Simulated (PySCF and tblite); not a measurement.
Results of a calculation; reference values are marked as such.
C₆H₁₄OSi, numbered as in [SiH3:1][C@@H:2]1[CH2:3][CH2:4][CH2:5][CH2:6][O:7][CH2:8]1.

The ensemble was built from 60 distance-geometry starts (ETKDG and KDG, MMFF94s, GFN2-xTB) and rests on GFN2-xTB geometries. Free energies are PBE0-D3(BJ)/def2-SVP (IEF-PCM, tetrahydrofuran) single points with GFN2-xTB rigid-rotor and vibrational terms (modes under about 100 cm⁻¹ blended into free rotors). Symmetry numbers and mirror images are counted. Conformers within 3 kcal/mol (GFN2-xTB free energy) were kept, 8 at most. Programs: PySCF with density fitting and tblite.

Rotational constants are equilibrium values for the commonest isotopes; dipoles come from the energy level named and are polarised by its solvent model.

The 7-ring runs over atoms 2–3–4–5–6–7–8.

| conformer | shape | symmetry | weight % |
| --- | --- | --- | --- |
| 1 | 7-ring puckered (ring torsions 73, -53, 72, -96, 47, 35, -86°) | C1 | 37.3 |
| 2 | 7-ring puckered (ring torsions 74, -85, 32, 50, -97, 71, -53°) | C1 | 26.9 |
| 3 | 7-ring puckered (ring torsions -68, 83, -42, -38, 94, -80, 57°) | C1 | 19.3 |
| 4 | 7-ring puckered (ring torsions -88, 69, -53, 78, -94, 36, 43°) | C1 | 5.7 |
| 5 | 7-ring puckered (ring torsions 85, -71, 54, -76, 96, -45, -34°) | C1 | 3.6 |
| 6 | 7-ring puckered (ring torsions -51, -18, 77, -86, 68, -70, 82°) | C1 | 2.9 |

Not shown: 2 more, 4.3 % in all.

Sets of constants, in random order:

| set | A (MHz) | B (MHz) | C (MHz) | abs μa (D) | abs μb (D) | abs μc (D) |
| --- | --- | --- | --- | --- | --- | --- |
| P | 2172 | 1506 | 1251 | 0.81 | 1.16 | 1.63 |
| Q | 2853 | 1194 | 978 | 1.41 | 1.23 | 1.41 |
| R | 3017 | 1124 | 889 | 0.23 | 1.07 | 1.26 |
| S | 2414 | 1449 | 1194 | 1.81 | 1.28 | 1.25 |
| T | 2896 | 1168 | 961 | 0.17 | 0.99 | 0.72 |
| U | 3116 | 1092 | 884 | 0.61 | 1.15 | 0.98 |

(1) Match each set to its conformer.

## Answers

(1) P is conformer 6, Q is conformer 5, R is conformer 1, S is conformer 3, T is conformer 4, U is conformer 2.

The calculation behind this (22 atoms in its input) took 8.1 min of wall time on one thread of Arm Neoverse V2. The host was shared with other jobs, which can slow a run.
